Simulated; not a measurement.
Results of a calculation; reference values are marked as such.
Numerical settings for the plutonium ion Pu3+, [Rn] 5f5. Code: a radial shooting solver on a logarithmic mesh with Libxc functionals. Model: Dirac Kohn-Sham, PBE, spin-unpolarised, spherical densities, point nucleus; open shells fill j = l - 1/2 first. The defaults (mesh step 0.008 in ln r, mesh end at 40 bohr or more with all orbitals vanishing there, Anderson mixing 0.5 over 9 steps, residual threshold near 1e-9 with the energy settled to 1e-9 hartree or 1e-11 of itself, here a cap of 59 iterations) give E = -29690.684 hartree and 5f5/2 at -28.455 eV in 15 iterations. Run on one thread of a shared host, so times are rough (Arm Neoverse N1): 0.28 s of CPU time, 0.28 s wall, 15 iterations on 2546 mesh points. Changes against that run (0 stands for a change within the tolerance of the run):

setting,iterations,converged,E (mhartree),e(5f5/2) (meV),CPU (s)
mesh step in ln r 0.012,15,yes,0,0,0.2
mesh step in ln r 0.08,2,no,diverged,-,0.07
mesh step in ln r 0.12,4,no,diverged,-,0.02
residual threshold 1e-16,59,no,0,0,0.57
residual threshold 1e-05,11,yes,0,+0.64,0.24
mixing 2.5,17,yes,0,0,0.31
"linear mixing, mixing 0.05",59,no,+2.79,-546,0.91
"linear mixing, mixing 0.5",30,yes,0,0,0.43
mixing history 20,21,yes,0,0,0.35
iteration cap 2,2,no,+6.72e+03,-3.02e+04,0.06

No run marked as converged misses the energy by more than 1 mhartree. A mesh that ends early acts as a hard wall.
